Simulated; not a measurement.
Cd+, 47 electrons, occupied as [Kr] 4d10 5s1.

Method: Dirac Kohn-Sham, PBE, spin-unpolarised, spherical densities, finite nucleus; Fermi nuclear charge, rms radius 4.6087 fm; computed with a radial shooting solver on a logarithmic mesh with Libxc functionals.

Energy parts (hartree):
part                        energy
total                  -5595.56777
kinetic                 5867.34732
electron-nucleus      -13560.97309
Hartree                 2252.53600
exchange-correlation    -154.47801

Orbitals (lengths in bohr, moments of r in powers of bohr; <r^-3> diverges for s and p1/2; r(max) is where P^2 peaks):
| orbital | occ. | eigenvalue (hartree) | r(max) | <r^-3> | <r^2> |
|---|---|---|---|---|---|
| 1s1/2 | 2 | -974.4808 | 0.01968 | - | 0.001250 |
| 2s1/2 | 2 | -144.9084 | 0.1114 | - | 0.02037 |
| 2p1/2 | 2 | -134.9258 | 0.08597 | - | 0.01520 |
| 2p3/2 | 4 | -127.8529 | 0.09031 | 3751 | 0.01652 |
| 3s1/2 | 2 | -27.27196 | 0.3240 | - | 0.1468 |
| 3p1/2 | 2 | -23.27101 | 0.3104 | - | 0.1420 |
| 3p3/2 | 4 | -22.00790 | 0.3205 | 681.7 | 0.1509 |
| 3d3/2 | 4 | -14.92787 | 0.2642 | 105.5 | 0.1318 |
| 3d5/2 | 6 | -14.67121 | 0.2670 | 99.08 | 0.1344 |
| 4s1/2 | 2 | -4.21438 | 0.7958 | - | 0.8765 |
| 4p1/2 | 2 | -2.93257 | 0.8291 | - | 1.011 |
| 4p3/2 | 4 | -2.71880 | 0.8539 | 115.2 | 1.079 |
| 4d3/2 | 4 | -0.76926 | 0.9749 | 10.98 | 1.924 |
| 4d5/2 | 6 | -0.74336 | 0.9856 | 10.15 | 1.984 |
| 5s1/2 | 1 | -0.47982 | 2.236 | - | 8.005 |

The highest occupied level is 5s1/2 at -13.057 eV. Summed over all electrons, <r^2> = 38.35 bohr^2, which gives a Langevin (diamagnetic) susceptibility term of -30.4 x 10^-6 cm^3/mol. The density falls to 0.001 e/bohr^3 at r = 3.86 bohr. For comparison, the ionisation energy in NIST's Atomic Spectra Database is 16.908 eV (measured). In exact Kohn-Sham theory the highest level is minus the ionisation energy, but local and semilocal functionals leave it too shallow, through self-interaction and a potential that decays too fast; potentials with the right tail come closer.

Beside tabulated values, note that spin-unpolarised runs miss the spin-polarisation part of the exchange energy of open shells.

Time and hardware: the calculation behind this took 0.15 s (wall time) on one thread (processor not recorded).
